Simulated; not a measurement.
Reactions of CH5NOSSi, SMILES `N[SiH](O)C=S`.

Isolated molecules relaxed with PBE0-D4/def2-TZVP; ΔE leaves out vibrations. CCSD(T)/CBS adds triple-zeta CCSD(T) − MP2 to the extrapolated MP2 energy (def2 sets, frozen cores). This one scheme is used for every species. Functionals use def2-TZVPP. Elements past krypton have def2 core potentials. For Br, Sb, Sn outer-core shells are correlated without core-valence functions, which leaves a few kJ/mol of doubt a bond. Scalar relativity is left out up to krypton. One conformer a species, not always the lowest.

| reaction | B2PLYP (eV) |
| --- | --- |
| `N[SiH](O)C=S` + ethane → `C[SiH](N)O` + `CC=S` | -0.28 |
| `N[SiH](O)C=S` + `[SH][SbH2]` → `N[SiH](O)[SbH2]` + `S=CS` | 0.24 |
| `N[SiH](O)C=S` + `OB(O)Cl` → `N[SiH](O)O` + `OB(Cl)C=S` | -0.08 |
| `N[SiH](O)C=S` + `N=C(O)CO` → `N=C(O)[SiH](N)O` + `OCC=S` | -0.16 |
| `N[SiH](O)C=S` + `N[SiH](F)S` → `N[Si@H](F)S[Si@@H](N)O` + `C=S` | -0.75 |
| `N[SiH](O)C=S` + `N[SiH](Cl)Cl` → `N[SiH](O)[Si](N)(Cl)Cl` + `C=S` | 0.15 |
| `N[SiH](O)C=S` + CH₃NH₂ → `CN[SiH](N)O` + `C=S` | -0.69 |
| `N[SiH](O)C=S` + `O=C[O][SnH3]` → `N[SiH](O)[SnH3]` + `O=COC=S` | 0.83 |
| `N[SiH](O)C=S` + `[F][AlH][Br]` → `N[SiH2]C=S` + `[OH][Al]([F])[Br]` | -0.24 |
| `N[SiH](O)C=S` + H₂O → `N[SiH](O)O` + `C=S` | -1.20 |

(1) Give the CCSD(T)/CBS values in the same order. (Best estimate.)

Largest T1 diagnostic: 0.018, for `O=COC=S`.

Results:

(1) The program gave: -0.26, 0.30, -0.09, -0.12, -0.78, 0.13, -0.68, 0.94, -0.23, -1.11 eV.

Wall times of runs on species here (3 to 14 atoms): PBE0-D4/def2-TZVPP single point (27 runs), 0.2 to 11 s each on 2 to 4 threads, plus one NVIDIA H100 GPU for 2 of the runs; PBE0-D4/def2-TZVP vibrational analysis (21 runs), 0.8 s to 4 min each on 2 to 4 threads. They ran on various AMD EPYC and Arm Neoverse processors (where recorded). Some hosts and some GPUs were shared, and the program was a development build.
